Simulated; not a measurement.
Born–Oppenheimer molecular dynamics of C$_{2}$H$_{7}$N$_{3}$O$_{2}$ (14 atoms, charge 0, multiplicity 1). It starts from a relaxed structure.

All numbers below come from RKS revPBE/STO-3G.

```json
{
  "ensemble": "NVT, Langevin thermostat",
  "time step": "0.5 fs",
  "steps asked": "500",
  "set temperature": "1000 K",
  "friction": "0.05 /fs",
  "seed": "23360"
}
```

Frames 1 fs apart, positions in Å, forces in eV/Å.

Velocities at 95.0 fs (Å/ps):

```
N -11.59 0.07 -0.03
C -4.67 -0.12 1.62
N 13.45 -4.70 0.20
C 2.32 -5.84 -6.01
O 6.93 22.45 -11.12
O -1.64 -8.65 5.14
N -0.56 0.10 -10.90
H -2.65 -55.52 4.20
H 24.57 35.61 27.52
H 18.31 43.77 -11.39
H -21.74 -5.09 -7.47
H 48.42 -10.34 -2.80
H -0.57 -32.92 -1.06
H -40.50 12.65 -17.74
```

```xyz
14
Properties=species:S:1:pos:R:3:forces:R:3 time_fs=95.0 energy_less_start_eV=1.277 T=988
N -0.779 -0.268 -2.054 0.20 -0.97 -1.54
C 0.166 -0.151 -0.951 2.47 -2.68 2.21
N -0.511 -1.061 0.285 2.28 0.46 -1.34
C -0.142 0.143 1.267 -0.84 0.70 -0.09
O -1.448 0.245 2.079 3.41 1.37 0.43
O 1.014 0.180 2.249 -2.08 -0.19 -1.25
N 0.159 1.084 -0.097 -2.16 0.48 2.93
H -1.675 0.005 -1.629 -1.67 0.09 0.99
H -0.719 0.484 -2.787 1.10 0.57 -0.40
H 1.279 -0.567 -1.108 -2.16 0.75 -0.73
H 0.293 -1.803 0.443 -0.67 0.27 0.08
H -2.100 -0.025 1.361 -0.91 -0.59 -1.18
H 0.424 0.222 3.114 0.29 -0.07 0.02
H 1.105 1.543 0.045 0.74 -0.20 -0.13
14
Properties=species:S:1:pos:R:3:forces:R:3 time_fs=96.0 energy_less_start_eV=1.230 T=910
N -0.788 -0.270 -2.055 1.02 -0.82 -1.75
C 0.165 -0.151 -0.949 2.27 -2.71 2.03
N -0.496 -1.067 0.285 1.29 1.46 -1.64
C -0.141 0.139 1.262 -0.43 0.91 0.13
O -1.439 0.265 2.068 3.70 1.44 0.63
O 1.013 0.171 2.255 -2.01 -0.18 -1.42
N 0.159 1.081 -0.106 -3.44 -0.17 3.04
H -1.686 -0.048 -1.613 -1.82 0.32 0.88
H -0.694 0.516 -2.762 0.60 0.30 -0.06
H 1.284 -0.524 -1.125 -2.08 0.47 -0.69
H 0.266 -1.807 0.431 0.27 -0.47 0.29
H -2.051 -0.051 1.351 -1.51 -0.87 -1.52
H 0.417 0.191 3.114 0.24 -0.05 0.06
H 1.070 1.549 0.023 1.91 0.36 0.02
14
Properties=species:S:1:pos:R:3:forces:R:3 time_fs=97.0 energy_less_start_eV=1.172 T=1055
N -0.795 -0.273 -2.054 0.91 -0.29 -1.74
C 0.165 -0.154 -0.945 1.64 -2.52 2.00
N -0.480 -1.074 0.285 -0.21 3.11 -1.99
C -0.140 0.139 1.260 0.14 0.93 0.28
O -1.428 0.280 2.060 2.98 1.05 -0.21
O 1.010 0.165 2.261 -2.11 -0.15 -1.18
N 0.161 1.079 -0.112 -4.10 -0.45 3.17
H -1.708 -0.100 -1.583 -1.05 0.43 0.29
H -0.662 0.553 -2.735 -0.02 -0.24 0.46
H 1.270 -0.471 -1.142 -1.48 0.00 -0.74
H 0.228 -1.810 0.409 1.70 -1.78 0.63
H -2.005 -0.097 1.323 -1.27 -0.68 -0.81
H 0.402 0.167 3.123 0.44 -0.03 -0.25
H 1.057 1.553 0.002 2.44 0.62 0.11
14
Properties=species:S:1:pos:R:3:forces:R:3 time_fs=98.0 energy_less_start_eV=1.189 T=1178
N -0.799 -0.277 -2.052 0.58 -0.01 -1.35
C 0.165 -0.157 -0.939 0.74 -2.41 1.97
N -0.462 -1.081 0.285 -1.32 4.57 -2.19
C -0.141 0.141 1.258 0.77 0.81 0.42
O -1.416 0.295 2.051 1.75 0.20 -1.62
O 1.007 0.159 2.267 -2.25 -0.11 -0.93
N 0.163 1.077 -0.115 -3.89 -0.13 3.31
H -1.735 -0.153 -1.557 -0.13 0.56 -0.31
H -0.628 0.590 -2.690 -0.57 -0.49 0.58
H 1.248 -0.408 -1.161 -0.58 -0.53 -0.85
H 0.191 -1.834 0.391 2.69 -2.82 0.85
H -1.974 -0.152 1.289 -0.53 -0.04 0.52
H 0.386 0.135 3.131 0.66 0.00 -0.54
H 1.069 1.550 -0.021 2.08 0.41 0.14
14
Properties=species:S:1:pos:R:3:forces:R:3 time_fs=99.0 energy_less_start_eV=1.129 T=1333
N -0.799 -0.280 -2.054 -0.21 0.49 -0.96
C 0.165 -0.161 -0.933 0.04 -2.25 1.88
N -0.446 -1.085 0.283 -0.70 3.79 -1.98
C -0.139 0.146 1.259 1.24 0.63 0.45
O -1.404 0.312 2.039 0.67 -0.67 -2.56
O 1.004 0.151 2.274 -2.05 -0.06 -1.09
N 0.162 1.075 -0.112 -2.98 0.47 3.31
H -1.768 -0.189 -1.537 1.01 0.63 -0.90
H -0.602 0.641 -2.636 -0.99 -0.92 0.70
H 1.228 -0.345 -1.198 0.21 -0.93 -0.87
H 0.181 -1.887 0.389 1.90 -1.84 0.73
H -1.957 -0.213 1.265 0.16 0.68 1.54
H 0.381 0.096 3.130 0.54 0.03 -0.39
H 1.099 1.539 -0.039 1.16 -0.05 0.15
14
Properties=species:S:1:pos:R:3:forces:R:3 time_fs=100.0 energy_less_start_eV=1.179 T=1181
N -0.797 -0.284 -2.055 -0.98 1.13 -0.71
C 0.165 -0.167 -0.928 -0.19 -2.20 1.80
N -0.433 -1.089 0.280 0.35 2.08 -1.54
C -0.136 0.153 1.261 1.64 0.31 0.43
O -1.389 0.329 2.027 -0.13 -1.23 -2.77
O 0.999 0.144 2.284 -1.48 0.06 -1.81
N 0.159 1.072 -0.106 -1.54 1.27 3.17
H -1.800 -0.215 -1.516 1.97 0.70 -1.38
H -0.577 0.693 -2.578 -1.35 -1.45 0.75
H 1.213 -0.290 -1.241 0.60 -1.15 -0.79
H 0.185 -1.951 0.397 0.68 -0.09 0.47
H -1.949 -0.260 1.267 0.58 1.17 1.93
H 0.386 0.048 3.120 0.04 0.01 0.25
H 1.145 1.517 -0.052 -0.20 -0.60 0.20
14
Properties=species:S:1:pos:R:3:forces:R:3 time_fs=101.0 energy_less_start_eV=1.317 T=1069
N -0.797 -0.289 -2.055 -1.15 1.74 -0.66
C 0.163 -0.172 -0.924 -0.13 -2.18 1.71
N -0.419 -1.091 0.276 0.83 1.06 -1.07
C -0.133 0.162 1.266 1.92 -0.12 0.27
O -1.373 0.343 2.017 -0.72 -1.46 -2.51
O 0.992 0.139 2.297 -0.75 0.27 -2.64
N 0.152 1.069 -0.097 0.03 1.98 2.90
H -1.806 -0.231 -1.503 2.11 0.72 -1.49
H -0.562 0.735 -2.524 -1.59 -1.91 0.68
H 1.197 -0.242 -1.286 0.81 -1.27 -0.65
H 0.191 -1.994 0.411 0.08 0.93 0.25
H -1.940 -0.289 1.285 0.76 1.40 1.92
H 0.391 0.005 3.109 -0.59 -0.11 1.03
H 1.195 1.500 -0.060 -1.61 -1.05 0.26
14
Properties=species:S:1:pos:R:3:forces:R:3 time_fs=102.0 energy_less_start_eV=1.398 T=1052
N -0.793 -0.296 -2.057 -1.35 1.95 -0.44
C 0.159 -0.179 -0.921 0.47 -2.05 1.54
N -0.405 -1.093 0.273 1.07 0.39 -0.62
C -0.126 0.170 1.274 2.05 -0.57 -0.18
O -1.358 0.353 2.006 -1.26 -1.50 -2.02
O 0.984 0.132 2.309 -0.21 0.47 -3.08
N 0.143 1.070 -0.087 0.94 2.21 2.56
H -1.803 -0.240 -1.510 2.01 0.61 -1.40
H -0.562 0.750 -2.457 -1.58 -1.82 0.23
H 1.190 -0.192 -1.330 0.52 -1.36 -0.33
H 0.198 -2.025 0.425 -0.24 1.55 0.06
H -1.938 -0.306 1.308 0.91 1.51 1.76
H 0.384 -0.027 3.102 -0.96 -0.22 1.54
H 1.224 1.482 -0.069 -2.36 -1.18 0.37
14
Properties=species:S:1:pos:R:3:forces:R:3 time_fs=103.0 energy_less_start_eV=1.256 T=1221
N -0.791 -0.305 -2.060 -1.09 1.77 -0.29
C 0.156 -0.190 -0.917 1.25 -1.69 1.11
N -0.390 -1.090 0.271 1.26 -0.31 -0.14
C -0.117 0.177 1.280 2.05 -0.88 -0.62
O -1.342 0.359 1.994 -1.42 -1.13 -1.14
O 0.974 0.128 2.319 -0.17 0.49 -2.66
N 0.134 1.070 -0.076 1.17 2.00 2.16
H -1.775 -0.234 -1.534 1.17 0.33 -0.90
H -0.585 0.745 -2.382 -1.27 -1.17 -0.47
H 1.187 -0.148 -1.381 -0.01 -1.47 0.19
H 0.200 -2.046 0.447 -0.47 2.02 -0.16
H -1.918 -0.313 1.349 0.63 1.22 1.22
H 0.357 -0.054 3.102 -0.75 -0.17 1.26
H 1.223 1.458 -0.073 -2.35 -1.01 0.44
14
Properties=species:S:1:pos:R:3:forces:R:3 time_fs=104.0 energy_less_start_eV=1.147 T=1500
N -0.789 -0.312 -2.062 0.08 0.95 -0.47
C 0.156 -0.205 -0.909 1.73 -1.12 0.33
N -0.378 -1.085 0.268 1.44 -1.05 0.42
C -0.106 0.182 1.284 1.83 -1.16 -1.05
O -1.326 0.364 1.984 -1.25 -0.30 0.06
O 0.961 0.127 2.328 -0.51 0.29 -1.52
N 0.124 1.070 -0.063 1.03 1.48 1.65
H -1.730 -0.210 -1.581 -0.77 -0.06 0.25
H -0.620 0.719 -2.313 -0.64 0.15 -1.31
H 1.180 -0.128 -1.443 -0.47 -1.49 0.89
H 0.209 -2.054 0.470 -0.66 2.32 -0.37
H -1.899 -0.308 1.407 0.01 0.50 0.36
H 0.318 -0.081 3.118 -0.03 0.07 0.29
H 1.202 1.418 -0.070 -1.79 -0.59 0.49
14
Properties=species:S:1:pos:R:3:forces:R:3 time_fs=105.0 energy_less_start_eV=1.347 T=1261
N -0.786 -0.322 -2.065 1.57 -0.06 -0.90
C 0.158 -0.222 -0.899 1.94 -0.31 -0.50
N -0.366 -1.077 0.267 1.35 -1.36 0.91
C -0.099 0.186 1.289 1.63 -1.39 -1.54
O -1.308 0.367 1.976 -1.15 0.67 1.31
O 0.948 0.129 2.335 -0.85 -0.01 -0.34
N 0.113 1.071 -0.047 0.15 0.67 1.06
H -1.690 -0.186 -1.625 -3.06 -0.39 1.52
H -0.656 0.693 -2.271 0.12 1.47 -1.93
H 1.174 -0.120 -1.498 -0.78 -1.49 1.57
H 0.207 -2.038 0.498 -0.57 2.11 -0.52
H -1.892 -0.296 1.461 -0.60 -0.31 -0.45
H 0.281 -0.118 3.135 0.73 0.40 -0.71
H 1.158 1.385 -0.066 -0.47 0.01 0.52
14
Properties=species:S:1:pos:R:3:forces:R:3 time_fs=106.0 energy_less_start_eV=1.611 T=1207
N -0.779 -0.329 -2.070 1.77 -0.68 -0.85
C 0.160 -0.242 -0.890 1.72 0.74 -1.04
N -0.356 -1.066 0.267 0.82 -0.85 1.17
C -0.091 0.188 1.292 1.31 -1.64 -2.03
O -1.290 0.369 1.968 -1.39 1.40 2.28
O 0.938 0.131 2.339 -1.01 -0.35 0.64
N 0.102 1.073 -0.030 -0.93 -0.10 0.47
H -1.678 -0.164 -1.654 -3.79 -0.73 1.97
H -0.679 0.680 -2.245 0.72 2.32 -2.23
H 1.166 -0.122 -1.524 -0.78 -1.50 1.93
H 0.203 -1.977 0.514 0.01 0.85 -0.36
H -1.900 -0.294 1.522 -0.85 -0.80 -0.92
H 0.252 -0.155 3.154 1.32 0.74 -1.52
H 1.116 1.356 -0.059 1.07 0.61 0.49
```

Of the whole run (250 fs, mean temperature of the second half 999 K): A run of 0.25 ps of so small a system gives no equilibrium averages. Limits of this set-up: minimal basis.

Time of the run: 27 min on 1 CPU thread of a shared host.
